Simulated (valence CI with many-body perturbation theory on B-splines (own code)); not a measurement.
Md XCV: calculated level list

Level of theory: valence CI with perturbative core correlation (CI+MBPT): five valence electrons over a frozen Dirac-Fock core [He], a basis of 9 s, 9 p, 8 d, 6 f, 3 g, 1 h functions for each j, with the one-electron correlation potential Σ1, the two-electron term Σ2, the three-electron term Σ3, Breit, model QED; selected CI, second order for the rest (own B-spline code, finite nucleus).

No measured spectrum was set against this ion. As an estimate, large intervals hold to a few tenths of a per cent, small ones and those within an open d or f shell to about a per cent. Among the levels kept, up to 1500 cm⁻¹ of a level comes from second order outside the variational space, and about a tenth of that is noise between levels of different J, which matters for small intervals.

Levels 46 to 79 of 79, with energies above the lowest level, (2s^2 2p1/2^2 2p3/2) J=3/2. "Leading %" is the weight of the configuration and term that name the level; weights of strongly mixed levels are sums over their largest components and can fall short. In the jj column 3d3/2^4 stands for four electrons in 3d with j = 3/2. Lifetimes count E1, E2, E3, M1 and M2 decay at the calculated energies, and are blank where another channel may lead or the interval is too uncertain; long ones can be off by a factor of two.

```csv
No.,Configuration,Term,J,E (eV),Leading %,Lifetime,Second component,Leading jj
46,2s2.2p2.3p,2D°,5/2,24486,68,17.4 fs,14 % 2s2.2p2.3p 2F°,2s^2 2p1/2 2p3/2 3p3/2 (100 %)
47,2s2.2p2.3p,2P°,1/2,24527,88,13.6 fs,8 % 2s2.2p2.3p 4D°,2s^2 2p1/2 2p3/2 3p3/2 (100 %)
48,2s2.2p2.3d,4F,5/2,24580,50,1.49 fs,40 % 2s2.2p2.3d 2F,2s^2 2p1/2 2p3/2 3d3/2 (100 %)
49,2s2.2p2.3d,4F,3/2,24583,43,446 as,25 % 2s2.2p2.3d 2P,2s^2 2p1/2 2p3/2 3d3/2 (100 %)
50,2s2.2p2.3d,2G,7/2,24595,58,3.58 fs,25 % 2s2.2p2.3d 2F,2s^2 2p1/2 2p3/2 3d3/2 (100 %)
51,2s2.2p2.3d,4D,1/2,24596,76,715 as,16 % 2s2.2p2.3d 2P,2s^2 2p1/2 2p3/2 3d3/2 (100 %)
52,2s2.2p2.3d,2D,5/2,24611,36,178 as,28 % 2s2.2p2.3d 2F,2s^2 2p1/2 2p3/2 3d3/2 (93 %)
53,2s2.2p2.3d,2D,3/2,24621,48,130 as,19 % 2s2.2p2.3d 2P,2s^2 2p1/2 2p3/2 3d3/2 (100 %)
54,2s2.2p2.3d,2P,1/2,24637,40,126 as,28 % 2s2.2p2.3d 4P,2s^2 2p1/2 2p3/2 3d3/2 (100 %)
55,2s2.2p2.4d,2D,5/2,24667,35,214 as,16 % 2s2.2p2.4d 4D,2s^2 2p1/2^2 4d5/2 (93 %)
56,2s2.2p2.4f,2F°,5/2,24683,43,861 as,29 % 2s2.2p2.4f 4G°,2s^2 2p1/2^2 4f5/2 (100 %)
57,2s2.2p2.4f,2F°,7/2,24764,38,874 as,17 % 2s2.2p2.4f 2G°,2s^2 2p1/2^2 4f7/2 (100 %)
58,2s.2p3.3p,4D,7/2,24946,45,21.2 fs,20 % 2s.2p3.3p 6P,2s 2p1/2^2 2p3/2 3p3/2 (87 %)
59,2s.2p3.3p,2P,3/2,24968,32,1.07 fs,26 % 2s.2p3.3p 4P,2s 2p1/2^2 2p3/2 3p3/2 (95 %)
60,2s2.2p2.3d,4D,7/2,24991,40,6.92 fs,34 % 2s2.2p2.3d 4F,2s^2 2p1/2 2p3/2 3d5/2 (87 %)
61,2s.2p3.3p,4P,5/2,24995,36,683 as,18 % 2s.2p3.3p 2D,2s 2p1/2^2 2p3/2 3p3/2 (90 %)
62,2s2.2p2.3d,2G,9/2,24999,66,473 fs,34 % 2s2.2p2.3d 4F,2s^2 2p1/2 2p3/2 3d5/2 (100 %)
63,2s.2p3.3p,2P,1/2,25007,42,728 as,21 % 2s.2p3.3p 4P,2s 2p1/2^2 2p3/2 3p3/2 (100 %)
64,2s2.2p2.3d,2P,3/2,25009,43,260 as,21 % 2s2.2p2.3d 4P,2s^2 2p1/2 2p3/2 3d5/2 (95 %)
65,2s2.2p2.3d,2F,5/2,25010,43,227 as,19 % 2s2.2p2.3d 2D,2s^2 2p1/2 2p3/2 3d5/2 (100 %)
66,2s2.2p2.3d,2D,5/2,25031,41,134 as,33 % 2s2.2p2.3d 4P,2s^2 2p1/2 2p3/2 3d5/2 (88 %)
67,2s2.2p2.3d,2F,7/2,25036,72,116 as,14 % 2s2.2p2.3d 4F,2s^2 2p1/2 2p3/2 3d5/2 (99 %)
68,2s2.2p2.3d,2D,3/2,25053,58,171 as,26 % 2s2.2p2.3d 2P,2s^2 2p1/2 2p3/2 3d5/2 (99 %)
69,2s2.2p2.3d,2P,1/2,25056,53,172 as,38 % 2s2.2p2.3d 2S,2s^2 2p1/2 2p3/2 3d5/2 (97 %)
70,2s.2p3.3d,4D°,5/2,25103,29,1.48 fs,15 % 2s.2p3.3d 6D°,2s 2p1/2^2 2p3/2 3d3/2 (100 %)
71,2s.2p3.3p,2D,5/2,25106,34,862 as,21 % 2s.2p3.3p 4P,2s 2p1/2^2 2p3/2 3p3/2 (98 %)
72,2s.2p3.3d,2F°,7/2,25113,29,3.10 fs,21 % 2s.2p3.3d 4F°,2s 2p1/2^2 2p3/2 3d3/2 (100 %)
73,2s.2p3.3d,4D°,3/2,25114,30,765 as,20 % 2s.2p3.3d 6D°,2s 2p1/2^2 2p3/2 3d3/2 (100 %)
74,2s.2p3.3d,4P°,1/2,25125,47,1.56 fs,23 % 2s.2p3.3d 6D°,2s 2p1/2^2 2p3/2 3d3/2 (100 %)
75,2s.2p3.3p,2P,3/2,25135,39,1.05 fs,22 % 2s.2p3.3p 2D,2s 2p1/2^2 2p3/2 3p3/2 (99 %)
76,2s.2p3.3p,4P,1/2,25143,34,1.77 fs,26 % 2s.2p3.3p 2P,2s 2p1/2^2 2p3/2 3p3/2 (97 %)
77,2s.2p3.3d,2D°,3/2,25246,41,795 as,21 % 2s.2p3.3d 4F°,2s 2p1/2^2 2p3/2 3d3/2 (100 %)
78,2s.2p3.3d,2F°,5/2,25250,38,1.25 fs,20 % 2s.2p3.3d 4G°,2s 2p1/2^2 2p3/2 3d3/2 (100 %)
79,2s.2p3.3d,4D°,1/2,25265,44,715 as,32 % 2s.2p3.3d 2P°,2s 2p1/2^2 2p3/2 3d3/2 (100 %)
```

Time and hardware: the calculation behind this took 2.9 min of wall time on one thread of Arm Neoverse V1. The host was shared with other jobs.
